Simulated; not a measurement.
Reactions of CH3AlF2S (`FC[S][AlH][F]`).

Program: an electronic-structure code. Geometries: PBE0-D4/def2-TZVP. ΔE: electronic, gas phase. CCSD(T)/CBS adds triple-zeta CCSD(T) − MP2 to the extrapolated MP2 energy (def2 sets, frozen cores). This one scheme is used for every species. For Se outer-core shells are correlated without core-valence functions, which leaves a few kJ/mol of doubt a bond. Scalar relativity is left out up to krypton. Each species was taken in one conformer, which may not be the lowest. Close contacts that the SMILES don't draw, and that count in the energies: Al···F 1.96 Å in `FC[S][AlH][F]`.

Problem. Order these by ΔE at CCSD(T)/CBS, lowest first. (An estimate is asked.)
A. `FC[S][AlH][F]` + `[CH2]1[NH][AlH]1` → `FC[N]1[CH2][AlH]1` + `[F][AlH][SH]`
B. `FC[S][AlH][F]` + `C=N` → `N=[CH][AlH][F]` + `FCS`
C. `FC[S][AlH][F]` + H₂Se → `[F][AlH][SeH]` + `FCS`
D. `FC[S][AlH][F]` + `CNC` → `C[N](C)[AlH][F]` + `FCS`
E. `FC[S][AlH][F]` + `C#C[SiH3]` → `C#[C][AlH][F]` + `FCS[SiH3]`
F. `FC[S][AlH][F]` + `N[SiH3]` → `[F][AlH][NH][SiH3]` + `FCS`

Solution. A (-14.8 kJ/mol), C (+5.4 kJ/mol), F (+20.4 kJ/mol), D (+34.4 kJ/mol), E (+49.6 kJ/mol), B (+141.0 kJ/mol).

Largest T1 diagnostic: 0.015, for `[CH2]1[NH][AlH]1`.

Wall times of runs on species here (3 to 12 atoms): PBE0-D4/def2-TZVP relaxation (16 runs), 3.7 to 44 s each; PBE0-D4/def2-TZVP vibrational analysis (15 runs), 4.5 s to 3 min each. They ran on 2 to 4 threads of various AMD EPYC, Arm Neoverse and Intel Xeon processors (where recorded). Some hosts were shared, and the program was a development build.
